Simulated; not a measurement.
`Brc1ccsc1` + HI → `Ic1ccsc1` + HBr at 500 K and 1 bar (substitution at a C–Br bond).

Program: an electronic-structure code. Geometries: PBE0-D4/def2-TZVP. ΔE: electronic, gas phase. CBS: MP2 limit from def2 TZ/QZ plus the TZ coupled-cluster correction, frozen cores. Elements past krypton have def2 core potentials. For Br, I outer-core shells are correlated without core-valence functions, which leaves a few kJ/mol of doubt a bond. Scalar relativity is left out up to krypton.

| species | CCSD(T)/CBS energy (Eh) | H − E (kJ/mol) | S (J/(mol·K)) |
| --- | --- | --- | --- |
| `Brc1ccsc1` | -3125.09364 | 188.8 | 380.9 |
| HI | -298.03592 | 28.6 | 221.6 |
| `Ic1ccsc1` | -849.21600 | 188.3 | 390.0 |
| HBr | -2573.91920 | 30.5 | 213.7 |

H − E and S are ideal-gas, rigid-rotor, harmonic terms from PBE0-D4/def2-TZVP. 1 Eh = 2625.50 kJ/mol, R = 8.31446 J/(mol·K).

Task: By hand: ΔE, ΔH, ΔS and ΔG.

Result: ΔE = (-849.21600) + (-2573.91920) − (-3125.09364) − (-298.03592) = -0.00564 Eh = -14.8 kJ/mol. Δ(H − E) = 188.3 + 30.5 − 188.8 − 28.6 = 1.4, so ΔH = -13.4 kJ/mol. ΔS = 390.0 + 213.7 − 380.9 − 221.6 = 1.2 J/(mol·K). ΔG = -13.4 − 500 × (1.2)/1000 = -14.0 kJ/mol.

Task: By hand: the equilibrium constant, and the temperature at which ΔG would vanish if ΔH and ΔS stayed fixed.

Result: log₁₀ K = −ΔG/(RT ln 10) = 1.5. ΔH and −TΔS have one sign here, so there is no such temperature. One of them is within its doubt of zero, so this could turn.

The number of gas molecules stays the same, so ΔS is small and ΔH decides. A doubt of 5 kJ/mol in ΔE shifts log₁₀ K by 0.5 here. These are equilibria of isolated gas molecules and say nothing of rates. Largest T1 diagnostic: 0.011 (customary marks: 0.02 for closed shells, 0.045 for open ones).

Wall times of runs on species here (2 to 9 atoms): PBE0-D4/def2-TZVP relaxation (4 runs), 2 to 46 s each; PBE0-D4/def2-TZVP vibrational analysis (4 runs), 3.5 s to 3.9 min each. They ran on 2 to 4 threads of AMD EPYC 7R13 or Arm Neoverse V1 (where recorded). Some hosts were shared, so the times are rough. The program was a development build.
